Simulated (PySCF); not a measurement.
C$_{5}$H$_{12}$ (SMILES CCCCC), singlet, at a GFN2-xTB geometry.

The PySCF input:
```python
from pyscf import gto, scf, dft

mol = gto.M(
    atom='''
C     2.354035    0.522123    0.302068
C     0.978645   -0.104997    0.496001
C     0.084543    0.113805   -0.722702
C    -1.268521   -0.590813   -0.619985
C    -2.171776   -0.004031    0.458663
H     2.855566    0.085709   -0.559287
H     2.976620    0.361015    1.179310
H     2.264306    1.593863    0.137366
H     1.090920   -1.177645    0.671468
H     0.510941    0.330620    1.380301
H    -0.077514    1.185279   -0.863215
H     0.605763   -0.259019   -1.608358
H    -1.776002   -0.511310   -1.584609
H    -1.106950   -1.652614   -0.419383
H    -3.146476   -0.486681    0.438301
H    -1.744414   -0.148081    1.447471
H    -2.314316    1.062340    0.296371
''',
    basis='pcseg-0',
    charge=0,
    spin=0,
    verbose=4,
    max_memory=1800,
)

mf = dft.RKS(mol)
mf.xc = 'pbe'
mf = mf.density_fit(auxbasis='def2-universal-jkfit')
mf.kernel()
```

Give the total energy at the level DF-PBE/pcseg-0 (PySCF).

-5360.0089 eV

Predict the Mulliken (on the basis functions themselves) charges in atom order from DF-PBE/pcseg-0.

C1 -0.57, C2 -0.48, C3 -0.42, C4 -0.47, C5 -0.58, H6 0.20, H7 0.21, H8 0.21, H9 0.21, H10 0.22, H11 0.21, H12 0.21, H13 0.22, H14 0.21, H15 0.21, H16 0.21, H17 0.20

Give the HOMO-LUMO gap at the level DF-PBE/pcseg-0.

8.82 eV

Give the dipole moment at the level DF-PBE/pcseg-0.

0.03 D

Estimate the number of basis functions that DF-PBE/pcseg-0 returns for this input.

69

Estimate the HOMO energy that DF-PBE/pcseg-0 returns for this input.

-7.48 eV
